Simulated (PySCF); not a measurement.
The numbers are results of TPSSh-D3(BJ)/def2-TZVP // B3LYP-D3(BJ)/def2-SVP (PySCF 2.14.0), not measurements. Isolated molecules, 0 K electronic values unless said otherwise. One relaxed conformer stands for a flexible species; it need not be the lowest. Excitations are Tamm–Dancoff values on a coarser integration grid. The basis has no diffuse functions, so Rydberg states are missing or too high.

Reference species (SMILES): `c1(-c2ccccc2)ccccc1` (C–C–C–C torsion 37°) (neutral, multiplicity 1).

```json
{
 "T1 excitation (TDA)": "3.49 eV",
 "S1 excitation (TDA)": "4.81 eV",
 "HOMO–LUMO gap": "4.66 eV"
}
```

Changed species: `c1ncc(cc1)-c1cccnc1` (C–C–C–C torsion 37°) (2 ring CH replaced by N; the reference has parent ring).

Task: Predict the effect on the T1 excitation (TDA), S1 excitation (TDA) and HOMO–LUMO gap.

Result: the T1 excitation (TDA) increases by 0.04 eV, to 3.53 eV; the S1 excitation (TDA) falls by 0.61 eV, to 4.20 eV; the HOMO–LUMO gap is nearly the same.
